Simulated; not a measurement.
Reactions of CH8GeSi2, SMILES `[CH3][GeH]1[SiH2][SiH2]1`.

Calculated with an electronic-structure code (gas phase, PBE0-D4/def2-TZVP geometries, no zero-point term in ΔE). CCSD(T)/CBS is the MP2 limit (def2-TZVPP, def2-QZVPP) plus CCSD(T) − MP2 in def2-TZVPP, frozen cores. This one scheme is used for every species, atoms too. DFT in def2-TZVPP. B3LYP here is the variant with VWN-RPA as its local correlation; programs differ in this. Open shells (•) are unrestricted, without spin–orbit coupling. Spin–orbit coupling would lower the free atoms: a little for C, Si; clearly for Ge. Bonds to Ge are less sure, by a few kJ/mol each and by 10 to 20 or more in all where they break to atoms, as the def2 sets lack core-valence functions. Scalar relativity is left out up to krypton. Each species was taken in one conformer, which may not be the lowest.

```
                                                                                                 reaction  B3LYP-D4 (kcal/mol)  CCSD(T)/CBS(def2) (kcal/mol)
            `[CH3][GeH]1[SiH2][SiH2]1` + `[F][Al]([F])[SH]` → `C[S][Al]([F])[F]` + `[SiH2]1[SiH2][GeH2]1`                 10.5                          11.6
                                                  `[CH3][GeH]1[SiH2][SiH2]1` → `[SiH3][SiH]1[CH2][GeH2]1`                  8.1                           7.9
                                  `[CH3][GeH]1[SiH2][SiH2]1` → `[CH2]` (triplet) + `[SiH2]1[SiH2][GeH2]1`                108.6                         111.0
`[CH3][GeH]1[SiH2][SiH2]1` + `C[O][GeH]([OH])[OH]` → `[SiH2]1[SiH2][GeH2]1` + `C[O][Ge]([CH3])([OH])[OH]`                 -4.7                          -4.9
       `[CH3][GeH]1[SiH2][SiH2]1` + `O[SiH](O)N[SiH2]F` → `CN([SiH2]F)[SiH](O)O` + `[SiH2]1[SiH2][GeH2]1`                 16.3                          17.7
                                                  `[CH3][GeH]1[SiH2][SiH2]1` → `[GeH3][CH]1[SiH2][SiH2]1`                 11.7                          10.8
                                           `[CH3][GeH]1[SiH2][SiH2]1` + H₂ → `[SiH2]1[SiH2][GeH2]1` + CH₄                -10.5                          -9.3
                                                     `[CH3][GeH]1[SiH2][SiH2]1` → C• + Ge• + 8 H• + 2 Si•                875.9                         882.5
```

Largest T1 diagnostic: 0.013, for `[SiH2]1[SiH2][GeH2]1`.

Wall-clock times of runs on species here (2 to 15 atoms): PBE0-D4/def2-TZVPP single point (13 runs), 0.05 to 15 s each on 2 to 4 threads, plus one NVIDIA H100 GPU for 3 of the runs; B3LYP-D4/def2-TZVPP single point (13 runs), 0.1 to 13 s each on 2 to 4 threads, plus one NVIDIA H100 GPU for 3 of the runs; MP2/def2-QZVPP single point (10 runs), 5.5 to 42 s each on 2 to 4 threads, plus one NVIDIA H100 GPU for 3 of the runs; PBE0-D4/def2-TZVP relaxation (13 runs), 0.15 to 74 s each on 2 to 4 threads, plus one NVIDIA H100 GPU for 3 of the runs. They ran on various AMD EPYC, Arm Neoverse and Intel Xeon processors (where recorded). Some hosts and some GPUs were shared with other jobs. The program was a development build.
